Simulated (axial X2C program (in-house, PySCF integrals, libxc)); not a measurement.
Levels of LvC⁻ by electron attachment to LvC (EOM-EA-CCSD)

Computed with an axial X2C code built on PySCF integrals: two-component X2C with atomic mean-field Coulomb and Gaunt terms, Gaussian nuclei, basis Lv dyall-acv3z, C dyall-av3z with contracted cores.

R = 2.199 Å (near the PBE0 minimum at charge 0 of the determinant lowest at the starting distance; the state shown can have its own minimum elsewhere).

Hartree–Fock spinors of LvC (one of each Kramers pair; a window near the gap, which can cut inner shells):

```tsv
ω	occupied	ε (eV)	character
5/2	yes	-30.51	100% Lv d
1/2	yes	-27.87	70% Lv s, 11% C p, 8% C s
1/2	yes	-18.98	55% C s, 30% Lv p, 6% Lv s
1/2	yes	-13.98	67% Lv p, 13% C s, 9% C p
1/2	yes	-8.19	61% C p, 30% Lv p, 2% C s
3/2	yes	-7.40	59% C p, 34% Lv p, 3% C d
1/2	no	0.30	48% Lv s, 44% Lv p, 4% C p
3/2	no	0.35	59% Lv p, 18% Lv d, 17% C p
1/2	no	0.80	89% Lv p, 6% Lv d, 3% C p
1/2	no	1.05	46% Lv p, 39% Lv s, 9% Lv d
3/2	no	1.29	82% Lv p, 8% C p, 4% Lv d
1/2	no	1.70	47% C p, 30% Lv d, 16% Lv p
```

Levels of LvC⁻ obtained by attaching an electron to LvC:

```
  Ω  binding energy (eV)  above lowest (cm⁻¹)                  attached spinor  one-particle weight
1/2                0.296                    0    57% C pπ, 13% Lv dπ, 8% Lv sσ                 0.88
3/2                0.027                 2165   51% Lv pπ, 24% C pπ, 16% Lv dπ                 0.94
1/2               -0.211                 4084    43% Lv sσ, 38% Lv pσ, 8% C pσ                 0.96
1/2               -0.708                 8095                        77% Lv pπ                 0.99
1/2               -0.856                 9287  38% Lv pσ, 32% Lv sσ, 13% Lv pπ                 0.99
3/2               -1.090                11178                        90% Lv pπ                 0.98
1/2               -1.831                17156    70% C pσ, 13% Lv pσ, 7% Lv dσ                 0.98
```

Negative binding energies belong to unbound states, resonances or levels that the basis set holds; within some tenths of an eV of zero the sign is not settled.

This point took 20 s on 1 thread of Arm Neoverse N1, with other jobs on the host.

Reference electrons by ω block (each with its −ω partner): 1/2: 33, 3/2: 18, 5/2: 8, 7/2: 2. 10 electrons of LvC correlated (inner shells frozen), 92 natural virtual spinors (a truncated set); levels can be off by some tenths of an eV. Roots sought by Ω: (1/2: 5, 3/2: 4, 5/2: 2, 7/2: 1); rows need 60 % one-particle weight and stop where some Ω has no more roots. Missing are any skipped roots, higher Ω and states of a further excitation; these come out far too high here and may in truth be low or lowest. T1 of the reference 0.035 (Lee–Taylor). Number of frozen shells: Lv 6 s, 5 p, 4 d, 2 f; C 1 s. Large amplitudes in the reference (orbital relaxation or multireference character) lower the reliability.
